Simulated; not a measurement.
`C=C(F)C[SiH3]` + `O[AsH2]` → `O[AsH][SiH3]` + `C=C(C)F`  (ligand exchange at the Si–C bond)

Gas-phase electronic energies from the program, PBE0-D4/def2-TZVP geometries. CCSD(T)/CBS is the MP2 limit (def2-TZVPP, def2-QZVPP) plus CCSD(T) − MP2 in def2-TZVPP, frozen cores. Functionals use def2-TZVPP. For As outer-core shells are correlated without core-valence functions, which leaves a few kJ/mol of doubt a bond. Scalar relativity is left out up to krypton. One conformer a species, not always the lowest.

```
             level  ΔE (kJ/mol)
         r2SCAN-D4        -33.4
SCS-MP2/def2-QZVPP        -27.2
```

Question: What does CCSD(T)/CBS give? (Best estimate.)

Answer: Computed: -30.9 kJ/mol. The listed levels differ from it by -2.5, 3.7 kJ/mol.

Largest T1 diagnostic among the species: 0.012.

CCSD(T)/CBS has its own doubt, a few kJ/mol and more with outer-core shells, so smaller differences from it don't rank the levels.

Wall times of runs on species here (5 to 12 atoms): PBE0-D4/def2-TZVPP single point (4 runs), 1.1 to 3.5 s each; CCSD(T)/def2-TZVPP single point (4 runs), 9 s to 3.1 min each. They ran on 2 to 4 threads of Arm Neoverse V1. The hosts were shared with other jobs. The program was a development build.
